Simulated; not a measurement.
Gas-phase electronic energies from the program, PBE0-D4/def2-TZVP geometries. CBS: MP2 limit from def2 TZ/QZ plus the TZ coupled-cluster correction, frozen cores. This one scheme is used for every species. Functionals use def2-TZVPP. B3LYP here is the variant with VWN-RPA as its local correlation; programs differ in this. One conformer a species, not always the lowest.

Reaction (formal exchange of groups at a C–Si bond): `C[SiH2]C[SiH2]Cl` + `[NH2][AlH2]` → `[NH2][AlH][CH2][SiH2]Cl` + `C[SiH3]`

`C[SiH2]C[SiH2]Cl`:

```xyz
14

C     2.372   -0.147   -0.592
Si    0.642    0.559   -0.546
C    -0.508   -0.519    0.477
Si   -2.251    0.100    0.590
Cl   -3.395   -1.180    1.737
H     3.033    0.485   -1.189
H     2.371   -1.147   -1.032
H     2.789   -0.219    0.415
H     0.098    0.669   -1.929
H     0.666    1.930    0.038
H    -0.103   -0.605    1.492
H    -0.523   -1.526    0.048
H    -2.885    0.168   -0.748
H    -2.307    1.432    1.240
```

`[NH2][AlH2]`:

Z-matrix (Å, degrees):
```
N
Al 1 1.766
H 1 1.007 2 124.9
H 1 1.007 2 124.9 3 180.0
H 2 1.583 1 117.9 3 -180.0
H 2 1.583 1 117.9 3 0.0
```

`[NH2][AlH][CH2][SiH2]Cl`:

```xyz
12

N    -0.136    1.610    1.479
Al    0.864    0.182    1.221
C     0.311   -1.159   -0.097
Si   -0.458   -0.528   -1.649
Cl   -2.212    0.483   -1.201
H    -0.994    1.799    0.985
H     0.067    2.347    2.135
H     2.194    0.027    2.067
H    -0.401   -1.845    0.381
H     1.188   -1.759   -0.369
H     0.428    0.438   -2.347
H    -0.850   -1.595   -2.605
```

`C[SiH3]`:

Z-matrix (Å, degrees):
```
C
Si 1 1.871
H 1 1.092 2 110.8
H 1 1.092 2 110.8 3 -120.0
H 1 1.092 2 110.8 3 120.0
H 2 1.488 1 110.7 3 -179.9
H 2 1.488 1 110.7 3 -59.9
H 2 1.488 1 110.7 3 60.1
```

| level | ΔE (kJ/mol) | difference from CCSD(T)/CBS |
| --- | --- | --- |
| PBE-D4 | -14.7 | -1.2 |
| PBE0-D4 | -13.8 | -0.3 |
| B3LYP-D4 | -14.9 | -1.4 |
| ωB97M-V | -13.3 | 0.2 |
| B2PLYP | -13.5 | 0.0 |
| PBE | -14.0 | -0.5 |
| PBE0 | -13.1 | 0.4 |
| B3LYP | -13.7 | -0.2 |
| HF/def2-TZVPP | -9.2 | 4.3 |
| SCS-MP2/def2-TZVPP | -12.0 | 1.5 |
| CCSD(T)/def2-TZVPP | -13.2 | 0.3 |
| HF/def2-QZVPP | -8.9 | 4.6 |
| MP2/def2-QZVPP | -13.1 | 0.4 |
| SCS-MP2/def2-QZVPP | -12.0 | 1.5 |
| MP2/CBS(def2) | -13.3 | 0.2 |
| CCSD/CBS(def2) | -12.8 | 0.7 |
| CCSD(T)/CBS | -13.5 | 0 |

Largest T1 diagnostic among the species: 0.011.

In def2-TZVPP, CCSD(T) changes the Hartree–Fock value by −4.0 kJ/mol (the triples alone add −0.7 kJ/mol) and MP2 changes it by −3.9 kJ/mol.

CCSD(T)/CBS has its own doubt, a few kJ/mol and more with outer-core shells, so smaller differences from it don't rank the levels.

Wall-clock times of runs on species here (6 to 14 atoms): PBE-D4/def2-TZVPP single point (4 runs), 0.75 to 3.6 s each on 2 to 4 threads, plus one NVIDIA H100 GPU for one of the runs; B97M-V/def2-TZVPP single point (2 runs), 2.5 to 4.9 s each on 2 to 4 threads; PBE0-D4/def2-TZVP relaxation (4 runs), 2.9 to 61 s each on 2 to 4 threads, plus one NVIDIA H100 GPU for one of the runs; CCSD(T)/def2-QZVPP single point, 77 s on 2 threads. They ran on various AMD EPYC, Arm Neoverse and Intel Xeon processors (where recorded). Some hosts and some GPUs were shared, and the program was a development build.
